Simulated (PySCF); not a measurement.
The same groups moved round the core (styrene trifluoromethyl). Isolated molecules, 0 K electronic values unless said otherwise. One relaxed conformer stands for each flexible species; it need not be the lowest. Strings in code marks are SMILES.

The four lowest singlet excitations (Tamm–Dancoff). Method: PBE0-D3(BJ)/def2-TZVP // PBE0-D3(BJ)/def2-SVP run with PySCF. Excitations are Tamm–Dancoff values on a coarser integration grid. The basis has no diffuse functions, so Rydberg states are missing or too high.

```tsv
state	energy (eV)	wavelength (nm)	oscillator strength
S1	4.88	254	0.024
S2	5.19	239	0.562
S3	6.22	199	0.288
S4	6.63	187	0.032
```

Question: Say which member gives these states.
(A) `FC(F)(F)/C=C/c1ccccc1` (C–C–C–C torsion 180°)
(B) `C=Cc1ccccc1C(F)(F)F` (C–C–C–C torsion 27°)
(C) `FC(F)(F)/C=C\c1ccccc1` (C–C–C–C torsion 152°)

Answer: A, `FC(F)(F)/C=C/c1ccccc1` (C–C–C–C torsion 180°)
